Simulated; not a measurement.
Consider the formal hydrolysis of the Si–N bond: `C[SiH](F)[SiH2]N` + H₂O → `C[SiH](F)[SiH2]O` + NH₃.

Isolated molecules relaxed with PBE0-D4/def2-TZVP; ΔE leaves out vibrations. CBS: MP2 limit from def2 TZ/QZ plus the TZ coupled-cluster correction, frozen cores. This one scheme is used for every species. Functionals use def2-TZVPP. One conformer a species, not always the lowest.

| level | ΔE (kcal/mol) | difference from CCSD(T)/CBS |
| --- | --- | --- |
| LDA (SPW92) | -9.0 | 0.3 |
| PBE-D4 | -9.4 | -0.1 |
| revPBE-D4 | -8.9 | 0.4 |
| PBE0-D4 | -9.1 | 0.2 |
| r2SCANh-D4 | -10.2 | -0.9 |
| ωB97M-V | -9.9 | -0.6 |
| r2SCANh | -10.4 | -1.1 |
| r2SCAN0 | -10.1 | -0.8 |
| BHLYP | -10.9 | -1.6 |
| CAM-B3LYP | -10.8 | -1.5 |
| HF/def2-SVP | -9.7 | -0.4 |
| SCS-MP2/def2-TZVPP | -10.2 | -0.9 |
| CCSD/def2-TZVPP | -9.9 | -0.6 |
| CCSD(T)/def2-TZVPP | -9.8 | -0.5 |
| HF/CBS(def2) | -11.5 | -2.2 |
| CCSD/CBS(def2) | -9.4 | -0.1 |
| CCSD(T)/CBS | -9.3 | 0 |

Largest T1 diagnostic among the species: 0.012.

In def2-TZVPP, CCSD(T) changes the Hartree–Fock value by +1.7 kcal/mol (the triples alone add +0.1 kcal/mol) and MP2 changes it by +1.9 kcal/mol. Leaving LDA and LC-ωPBE aside and taking each functional with its dispersion term where it has one, the values, not all of them listed here, spread over 2.1 kcal/mol, from B97M-V to revPBE-D4. LDA lies +0.9 kcal/mol from PBE without D4. The D4 term adds +0.8 kcal/mol with B3LYP and +0.5 kcal/mol with PBE0; it sums over pairs of atoms, weighted by their polarisabilities, and B3LYP, whose exchange is more repulsive, gets the larger term.

B3LYP here is the variant with VWN-RPA as its local correlation; programs differ in this.

CCSD(T)/CBS has its own doubt, a few kJ/mol and more with outer-core shells, so smaller differences from it don't rank the levels.

Wall-clock times of runs on species here (3 to 13 atoms): revPBE-D4/def2-TZVPP single point (4 runs), 0.2 to 6 s each; PBE0-D4/def2-TZVPP single point (4 runs), 0.2 to 9.1 s each; CCSD(T)/def2-SVP single point (4 runs), 0.15 to 15 s each; B97M-V/def2-TZVPP single point (4 runs), 0.55 to 20 s each; PBE0-D4/def2-TZVP relaxation (4 runs), 0.8 to 82 s each; CCSD(T)/def2-TZVPP single point (4 runs), 0.3 s to 7.3 min each. They ran on 2 to 4 threads of AMD EPYC 7R13 or Arm Neoverse V1 (where recorded). Some hosts were shared with other jobs. The program was a development build.
